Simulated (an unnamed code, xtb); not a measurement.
PBE against PBE0 for [B3H4O3]+ (SMILES B1OB[OH+]BO1), multiplicity 1. Each level is taken at its own relaxed geometries (xtb for GFN2-xTB; the unnamed code for the rest; where no basis is named, def2-TZVP; DFT functionals carry a dispersion term only where D3 is named).

The structure compared is the lowest at PBE0 among those that both levels reach and that pass the checks made (modes over 15 cm⁻¹, clear bonding, no singlet with degenerate open orbitals and, where defined, T1 under 0.022 for singlets or 0.03 for open shells and <S²> within 0.1 of the pure value). Its geometry at PBE:

```xyz
10

B     -1.0802     1.1978    -0.2899
O     -1.4948    -0.1224    -0.0825
B     -0.7003    -1.1656     0.1600
O      0.7482    -0.8296     0.2012
B      1.2522     0.5537    -0.0122
O      0.2946     1.4532    -0.2402
H     -1.8615     2.0642    -0.4989
H     -0.9825    -2.3033     0.3441
H      1.3960    -1.5479     0.3752
H      2.4284     0.7000     0.0432
```
Charge +1, spin multiplicity 1.

```csv
quantity,GFN2-xTB,PBE,PBE0
OB1B[OH+]BO1 (Cs) above B1OB[OH+]BO1 (C2v) (kcal/mol),-,33.5,?
OB1BOB[OH+]1 (Cs) above B1OB[OH+]BO1 (C2v) (kcal/mol),-,31.7,?
mean B–H bond (Å),1.165,1.186,?
shortest O–B bond (Å),1.309,1.334,?
longest O–B bond (Å),1.446,1.488,?
mean O–H bond (Å),0.968,0.983,?
highest mode (cm⁻¹),3411,3586,?
harmonic zero-point energy (kcal/mol),39.24,40.44,?
```

**Question.** Estimate the withheld PBE0 values from the levels shown.

**Answer.** 
- OB1B[OH+]BO1 (Cs) above B1OB[OH+]BO1 (C2v) (kcal/mol), PBE0: 35.6
- OB1BOB[OH+]1 (Cs) above B1OB[OH+]BO1 (C2v) (kcal/mol), PBE0: 33.3
- mean B–H bond (Å), PBE0: 1.180
- shortest O–B bond (Å), PBE0: 1.323
- longest O–B bond (Å), PBE0: 1.473
- mean O–H bond (Å), PBE0: 0.972
- highest mode (cm⁻¹), PBE0: 3734
- harmonic zero-point energy (kcal/mol), PBE0: 41.85

PBE − PBE0: OB1B[OH+]BO1 (Cs) above B1OB[OH+]BO1 (C2v) (kcal/mol) -2.1; OB1BOB[OH+]1 (Cs) above B1OB[OH+]BO1 (C2v) (kcal/mol) -1.6; mean B–H bond (Å) +0.006; shortest O–B bond (Å) +0.011; longest O–B bond (Å) +0.014; mean O–H bond (Å) +0.011; highest mode (cm⁻¹) -147; harmonic zero-point energy (kcal/mol) -1.41.

A dash: that level gave no like point that passes the checks.

Energy differences are electronic, without zero-point terms. The ab initio and DFT runs are restricted. Only some starts were tried; other isomers or loose complexes may lie lower. Modes are matched by rank, not by symmetry. 

PBE0 is itself an approximate functional, so these are differences between two approximations. Differences are taken before rounding.
Bonds are judged by distance (1.2 times the sum of covalent radii, 1.32 for bridging hydrogen, 1.5 where pieces are held stiffly; atoms across a flat four-ring of two O, N, S or halogen bridges, and doubly bridged s-block atoms, are not joined).
